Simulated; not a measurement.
**Worked example: CHBr2F + GeH2F → CHBr2 + GeH2F2**

Gas-phase species: CHBr2F (dibromofluoromethane) `FC(Br)Br`, singlet; GeH2F `[F][GeH2]`, doublet; CHBr2 `Br[CH]Br`, doublet; GeH2F2 (difluorogermane) `[F][GeH2][F]`, singlet. A radical takes F: the energy is the difference in strength between the C–F bond broken and the Ge–F bond made.

Shapes, held fixed at every level: PBE0-D4/def2-TZVP. Programs: an electronic-structure code. The zero-point and thermal change to 298 K, harmonic and unscaled (PBE0-D4/def2-TZVP), is -2.9 kJ/mol.

At CCSD(T)/def2-TZVPP; 1 Eh = 2625.50 kJ/mol:

```
species   energy (Eh)
 CHBr2F  -5283.774106
  GeH2F  -2176.525712
  CHBr2  -5183.979817
 GeH2F2  -2276.361072
```

Task: Work out ΔH(298 K) of the reaction at this level.

Result: 
1. Products less reactants: (-5183.979817) + (-2276.361072) − [(-5283.774106) + (-2176.525712)] = -0.041071 Eh = -107.8 kJ/mol.
2. With the thermal change: -107.8 + (-2.9) = -110.7 kJ/mol.

Other levels give -130.0 (HF/def2-TZVPP) to -85.6 kJ/mol (PBE-D4/def2-TZVPP). No measured value is set beside it here. Open shells run unrestricted. Relativity is left out for Br, Ge. Outer-core shells of Br, Ge are correlated, in sets that cover them unevenly.

Run times: 32 timed runs behind this (inputs of 4 to 5 atoms) took 1.3 to 70 s of wall time each (median 4.8 s), on 2 to 4 threads of Arm Neoverse V1 (where recorded). Some hosts were shared with other jobs. The program was a development build.
